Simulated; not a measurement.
Pb IV, configuration [Xe] 4f14 5d10 6s1 (the NIST ground configuration).

All-electron calculation, scalar-relativistic Kohn-Sham, PBE, spin-unpolarised, spherical densities, finite nucleus; Fermi nuclear charge, rms radius 5.5012 fm. Program: a radial shooting solver on a logarithmic mesh with Libxc functionals.

Energy parts (eV):
part                       energy
total                  -568014.10
kinetic                 641538.31
electron-nucleus      -1415521.52
Hartree                 216460.08
exchange-correlation    -10490.97

Orbitals (lengths in bohr, moments of r in powers of bohr; <r^-3> diverges for s and p1/2):
orbital  occ.  eigenvalue (eV)  <r^-3>
1s          2        -88103.05       -
2s          2        -15783.28       -
2p          6        -13548.40   29550
3s          2        -3810.789       -
3p          6        -3169.562    6856
3d         10        -2513.929   832.7
4s          2        -884.9774       -
4p          6        -674.7210    1686
4d         10        -430.8653   181.0
4f         14        -161.6488   36.71
5s          2        -172.7023       -
5p          6        -114.4855   313.1
5d         10         -49.4401   21.81
6s          1         -37.4719       -
6p          0         -26.0928   38.60
6d          0         -14.5875   2.367

The highest occupied level is 6s at -37.472 eV. The density falls to 0.001 e/bohr^3 at r = 3.38 bohr. Summed over all electrons, <r^2> = 39.45 bohr^2, which gives a Langevin (diamagnetic) susceptibility term of -31.2 x 10^-6 cm^3/mol. For comparison, the ionisation energy in NIST's Atomic Spectra Database is 42.333 eV (measured). In exact Kohn-Sham theory the highest level is minus the ionisation energy, but local and semilocal functionals leave it too shallow, through self-interaction and a potential that decays too fast; potentials with the right tail come closer.

Beside tabulated values, note that spin-unpolarised runs miss the spin-polarisation part of the exchange energy of open shells, and scalar-relativistic runs lack spin-orbit coupling.

The calculation behind this took 0.16 s of wall time on one thread (processor not recorded).
